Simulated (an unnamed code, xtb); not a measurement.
One start relaxed at several levels (xtb for GFN2-xTB, else the unnamed code in def2-TZVP; correlated levels with the program's default frozen cores; the unnamed code runs restricted): O(SiH3)2, start shape: bent 90.

```xyz
9

O     -0.4315    -0.9147    -0.9627
Si    -0.0961     0.9056    -0.9442
H      0.3503     1.3119     0.4072
H      0.9622     1.2231    -1.9288
H     -1.3323     1.6394    -1.2960
Si     0.0420    -1.0202     0.8235
H     -0.0843    -2.4203     1.2863
H      1.4421    -0.5706     0.9909
H     -0.8525    -0.1543     1.6238
```
Charge 0, spin multiplicity 1.

MP2 started from a stationary point reached with PBE0/def2-TZVP. The start has about Cs symmetry, which a relaxation tends to keep; saddle points are then followed down their imaginary modes, and whether a run stops on one can hang on numerical noise. Bonds are judged by distance (1.2 times the sum of covalent radii, 1.32 for bridging hydrogen, 1.5 where pieces are held stiffly; atoms across a flat four-ring of two O, N, S or halogen bridges, and doubly bridged s-block atoms, are not joined).

| level | first stationary point | lowering from it (kcal/mol) | final structure | point group | O–Si bonds (Å) | Si–H bonds (Å) | lowest mode (cm⁻¹) | rough cost (core-s, shared machine) |
|---|---|---|---|---|---|---|---|---|
| GFN2-xTB | minimum | 0.0 | same bonds, linear | D3d | 1.616 | 1.461 to 1.462 | 26 | - |
| PBE | first-order saddle, 54i cm⁻¹ | 0.2 | same bonds, bent, 144° | Cs | 1.653 | 1.492 to 1.496 | 33 | 200 |
| PBE0 | first-order saddle, 53i cm⁻¹ | 0.2 | same bonds, bent, 149° | Cs | 1.634 | 1.483 to 1.487 | 24 | 300 |
| MP2 | first-order saddle, 51i cm⁻¹ | 0.2 | same bonds, bent, 146° | Cs | 1.642 | 1.474 to 1.478 | 27 | 900 (from a pre-relaxed start) |
